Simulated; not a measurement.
Results of a calculation; reference values are marked as such.
Species: Ir39+. Configuration: [Kr] 4d2.

Code: a radial shooting solver on a logarithmic mesh with Libxc functionals. Model: Dirac Kohn-Sham, BLYP, spin-unpolarised, spherical densities, point nucleus; open shells are shared between the two j in proportion to 2j + 1.

Energy parts (hartree):
| part | energy |
|---|---|
| total | -16926.5949 |
| kinetic | 19431.5641 |
| electron-nucleus | -39910.5624 |
| Hartree | 3832.9807 |
| exchange-correlation | -280.5772 |

Orbitals (lengths in bohr, moments of r in powers of bohr):
\begin{tabular}{lrrr}
orbital & occ. & eigenvalue (hartree) & <1/r> \\ \hline
1s1/2 & 2 & -2858.066 & 92.26 \\
2s1/2 & 2 & -552.5837 & 22.59 \\
2p1/2 & 2 & -532.0439 & 22.53 \\
2p3/2 & 4 & -472.1790 & 18.60 \\
3s1/2 & 2 & -176.5313 & 8.386 \\
3p1/2 & 2 & -167.5075 & 8.295 \\
3p3/2 & 4 & -154.0647 & 7.277 \\
3d3/2 & 4 & -139.2790 & 7.162 \\
3d5/2 & 6 & -136.3545 & 6.927 \\
4s1/2 & 2 & -79.44647 & 3.947 \\
4p1/2 & 2 & -75.55739 & 3.872 \\
4p3/2 & 4 & -71.37357 & 3.531 \\
4d3/2 & 0.8 & -65.15487 & 3.411 \\
4d5/2 & 1.2 & -64.26138 & 3.333 \\
\end{tabular}

The highest occupied level is 4d5/2 at -1748.6 eV. The density falls to 0.001 e/bohr^3 at r = 1.04 bohr. For comparison, the ionisation energy in NIST's Atomic Spectra Database is 1801 eV (theoretical). In exact Kohn-Sham theory the highest level is minus the ionisation energy, but local and semilocal functionals leave it too shallow, through self-interaction and a potential that decays too fast; potentials with the right tail come closer.

Beside tabulated values, note that spin-unpolarised runs miss the spin-polarisation part of the exchange energy of open shells.

The run behind this needed 0.15 s of wall time on one thread (processor not recorded).
